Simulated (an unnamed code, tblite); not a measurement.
Cost and result up the ladder for cyclo-(H2SiNMe)2 (C₂H₁₀N₂Si₂) (16 atoms). Charge 0, multiplicity 1. Geometry: r2SCAN-D4/def2-SVP.

```xyz
16

Si    0.627   -0.929   -0.595
H     1.544   -0.733   -1.768
H     0.616   -2.401   -0.305
N    -0.948   -0.173   -0.728
C    -2.035   -0.309   -1.670
Si   -0.638    0.912    0.611
H    -1.568    0.780    1.781
H    -0.581    2.373    0.274
N     0.914    0.114    0.781
C     2.040    0.318    1.663
H    -2.974    0.090   -1.251
H    -2.227   -1.368   -1.917
H    -1.852    0.224   -2.623
H     1.723    0.400    2.718
H     2.742   -0.531    1.610
H     2.618    1.231    1.420
```

unnamed code; hardware A = 2 threads of AMD EPYC 7R13 on a shared host; B = 2 threads of AMD EPYC 7R13 on a shared host and a share (18 GiB) of an NVIDIA H100 80GB HBM3; xTB runs through tblite. Times are rough, summed over both states, and most runs start from the orbitals of an earlier one. PBE0-D4/def2-TZVP serves as the yardstick here, not as an exact answer. Differences are given only for rows in sets of like size (and for xTB, whose basis is part of the method), since another set adds its own error. The other state is a doublet.

The xTB rows come from tblite. Correlated methods freeze 14 core orbitals. The rows differ in basis, and correlated rows in double-zeta sets carry the largest basis error. In CCSD on the charge 1 doublet the largest single amplitude is 0.43, so its Hartree–Fock determinant may place the open shell otherwise than the density functionals do. HOMO above LUMO, or a gap near zero within one spin, warns that the state may not be the lowest or that an electron is smeared out.

Run but left out: HF/def2-SVP, MP2/def2-SVP (charge +1 doublet: a determinant that CCSD turns far, T1 0.056).

Correlated methods converge slowly with the basis, most of all in double-zeta sets.

Raw xTB energies of ions are shifted by several eV.

```csv
level,functions,wall time,vertical IE (eV),difference from PBE0-D4/def2-TZVP (eV),remarks
GFN2-xTB,44,–,12.38,4.08,–
GFN1-xTB,54,–,13.09,4.80,–
BLYP-D4/def2-TZVP [A],258,11 s,7.94,-0.36,–
PBE-D4/def2-TZVP (with forces) [A],258,12 s,8.03,-0.27,gap within one spin near zero (+1 doublet)
CCSD(T)/def2-SVP [B],142,15 s,8.28,–,large T1 (0.056) (+1 doublet)
PBE0-D4/def2-TZVP [A],258,30 s,8.30,0.00,–
```
